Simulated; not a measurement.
One change: `[CH3][Zn][CH2]F` becomes `F[CH2][Zn][F]`.

PBE0-D4/def2-TZVP geometries, multiplicity 1. Each molecule was computed in one conformer, which needn't be the lowest.

Scalar relativity is left out up to krypton.

```tsv
property	`[CH3][Zn][CH2]F`
HOMO energy (PBE/def2-TZVPP) / eV	-5.84
size of the dipole moment (B3LYP/def2-TZVPP) / D	1.87
LUMO energy (PBE/def2-TZVPP) / eV	-1.16
size of the dipole moment (PBE/def2-TZVPP) / D	1.70
HOMO energy (B3LYP/def2-TZVPP) / eV	-6.89
size of the dipole moment (ωB97M-V/def2-TZVPP) / D	1.88
```

(1) Give the same properties after the change, and the shifts. (An estimate is asked.)

## Answers

(1) The calculation gave: 
```
                                          property  `F[CH2][Zn][F]`  shift
                 HOMO energy (PBE/def2-TZVPP) / eV            -7.07  -1.23
  size of the dipole moment (B3LYP/def2-TZVPP) / D             2.56   0.69
                 LUMO energy (PBE/def2-TZVPP) / eV            -1.65  -0.49
    size of the dipole moment (PBE/def2-TZVPP) / D             2.47   0.77
               HOMO energy (B3LYP/def2-TZVPP) / eV            -8.24  -1.35
size of the dipole moment (ωB97M-V/def2-TZVPP) / D             2.46   0.58
```

With PBE0 the HOMO falls by 1.31 eV and the LUMO falls by 0.41 eV, so the gap widens by about 0.90 eV. PBE moves the HOMO by -1.23 eV and ωB97M-V by -1.36 eV. Dipoles are sizes alone; their direction can turn.

B3LYP here is the variant with VWN-RPA as its local correlation; programs differ in this.

Positive LUMOs are unbound, so they and the gaps depend on the basis.

Wall times of runs on species here (6 to 9 atoms): PBE0-D4/def2-TZVPP single point (2 runs), 1.7 to 3 s each on 2 to 4 threads; wB97M-V/def2-TZVPP single point (2 runs), 6.5 to 12 s each on 2 to 4 threads; B97M-V/def2-TZVPP single point, 12 s on 2 threads; PBE0-D4/def2-TZVP relaxation (2 runs), 12 to 23 s each on 2 to 4 threads; PBE0-D4/def2-TZVP vibrational analysis, 56 s on 2 threads. They ran on Arm Neoverse V1 or Intel Xeon 6975P-C. The hosts were shared with other jobs. The program was a development build.
